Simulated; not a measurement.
Results of a calculation; reference values are marked as such.
Correlation energies from several functionals, in hartree. Species: Cn [Rn] 5f14 6d10 7s2; Rb26+ [Ne] 3s1; Be2+ [He]. Level of theory: non-relativistic Kohn-Sham, PBE, spin-polarised, spherical densities, point nucleus (a radial shooting solver on a logarithmic mesh with Libxc functionals). Every spin shell is full or empty, so the densities are truly spherical. Functionals are evaluated on that one density, not self-consistently.

| functional | Cn | Rb26+ | Be2+ |
|---|---|---|---|
| PW92 | -12.205 | -1.2666 | -0.15007 |
| VWN5 | -12.251 | -1.2714 | -0.15086 |
| Wigner | -6.0869 | -0.57171 | -0.10421 |
| Chachiyo | -12.085 | -1.2554 | -0.14683 |
| PBE | -7.4206 | -0.45369 | -0.045569 |
| LYP | -6.2578 | -0.54127 | -0.049242 |
| P86 | -8.2945 | -0.66818 | -0.048037 |
| PW91 | -7.9250 | -0.54503 | -0.053036 |
| AM05 | -11.581 | -1.1474 | -0.13076 |
| TPSS | -7.4158 | -0.45562 | -0.046598 |
| revTPSS | -7.4677 | -0.46181 | -0.049116 |
| r2SCAN | -7.4756 | -0.46385 | -0.041501 |

Time and hardware: 3 timed runs behind this took 0.12 to 0.54 s of wall time each, on one thread (processor not recorded).
